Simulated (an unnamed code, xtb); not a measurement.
## Relative energy of two structures of CH6BeInN

We compare X, a singlet given by its coordinates, with Y, a singlet given by its coordinates. Both are isolated molecules in the gas phase, relaxed with B3LYP-D3(BJ)/def2-SVP.

X (Å):

```xyz
10

C     1.6788   -0.2893   -0.5138
Be    0.7865   -1.2225    0.7398
In   -0.2736    1.3080    0.5579
N    -0.8551   -1.0076    0.6531
H    -1.4553   -1.4201    1.3682
H    -1.3202   -1.1479   -0.2486
H     1.2794    0.2333   -1.4059
H     1.4067   -1.8300    1.7909
H     2.0161   -1.2734   -0.9160
H     2.6103    0.2215   -0.2191
```

Close contacts (Å): C1–Be2 1.80, C1–In3 2.74, Be2–In3 2.75, Be2–N4 1.66, In3–N4 2.39, C1–H7 1.11, C1–H9 1.12, C1–H10 1.10, Be2–H8 1.36, N4–H5 1.02, N4–H6 1.02.

Y (Å):

```yaml
atoms:
  - { symbol: C, position_ang: [-0.1959, -0.0393, -0.5426] }
  - { symbol: Be, position_ang: [1.3958, 1.1809, 1.2408] }
  - { symbol: In, position_ang: [-0.7444, 2.8406, 0.5173] }
  - { symbol: N, position_ang: [-0.0697, 0.5361, 0.8015] }
  - { symbol: H, position_ang: [0.3996, -0.9618, -0.6731] }
  - { symbol: H, position_ang: [0.1777, 0.6763, -1.3007] }
  - { symbol: H, position_ang: [-1.2411, -0.2768, -0.8104] }
  - { symbol: H, position_ang: [-0.4936, -0.0939, 1.4828] }
  - { symbol: H, position_ang: [2.3467, 0.7332, 2.0972] }
  - { symbol: H, position_ang: [1.3902, 2.5462, 0.6748] }
```

Close contacts (Å): C1–N4 1.47, Be2–In3 2.80, Be2–N4 1.66, In3–N4 2.42, C1–H5 1.11, C1–H6 1.11, C1–H7 1.10, Be2–H9 1.36, Be2–H10 1.48, In3–H10 2.16, N4–H8 1.02.

Energies in hartree; the thermal terms are from B3LYP-D3(BJ)/def2-SVP harmonic frequencies (ideal gas, rigid rotor, one conformer each, 298.15 K, 1 atm) and include the zero-point energy:

|  | X | Y |
| --- | --- | --- |
| E, CCSD(T)/def2-SVP | −300.109465 | −300.096098 |
| E, MP2/def2-SVP | −300.048768 | −300.032595 |
| E, MP2/def2-TZVPP | −300.510598 | −300.486704 |
| zero-point energy | 0.069766 | 0.069325 |
| H(298 K) − E | 0.077677 | 0.076958 |
| G(298 K) − E | 0.038592 | 0.037776 |

Task: Correct the CCSD(T) difference for the basis set by the MP2 change, then work out ΔE, ΔE₀, ΔH and ΔG for X → Y in kcal/mol (1 Eh = 627.51 kcal/mol) and the equilibrium ratio [Y]/[X].

Result: 1. Differences Y − X: CCSD(T) +0.013367, MP2 in the small set +0.016173, MP2 in the large set +0.023894 Eh.
2. ΔE = +0.013367 + (+0.023894 − (+0.016173)) = +0.021088 Eh = +13.23 kcal/mol.
3. ΔE₀ = ΔE + ΔZPE = +0.021088 + (−0.000441) Eh = +12.96 kcal/mol.
4. ΔH = ΔE + (−0.000719) Eh = +12.78 kcal/mol.
5. ΔG = ΔE + (−0.000816) Eh = +12.72 kcal/mol, so ΔS = (ΔH − ΔG)/T = +0.9 J/(mol K).
6. kT = 0.9442 mEh, so K = [Y]/[X] = exp(−ΔG/kT) = exp(−21.47) ≈ 4.7 × 10^−10.

Structure X is favoured at this temperature. An error of 1 kcal/mol in ΔG would change K by a factor of 5.4. The basis-set step is large, which makes the value less sure. Mirror images and further conformers aren't counted.

Other levels gave ΔE = +10.2 (B3LYP-D3(BJ)/def2-SVP); +6.7 (HF/def2-SVP); +10.1 (MP2/def2-SVP); +8.4 (CCSD(T)/def2-SVP) kcal/mol. The correlated steps freeze 6 core orbitals; the filled d shell of In is correlated; the last core shell of Be is correlated, in a basis made for valence electrons. Atoms past krypton carry core potentials in the def2 sets, without spin–orbit terms. Programs: unnamed code.

Run times: 14 timed runs behind this (inputs of 10 atoms) took 0.74 s to 7.3 min of wall time each (median 18 s), on 2 threads of Intel Xeon at 2.5 GHz (Skylake/Cascade Lake). The hosts were shared, and the unnamed code was a development build.
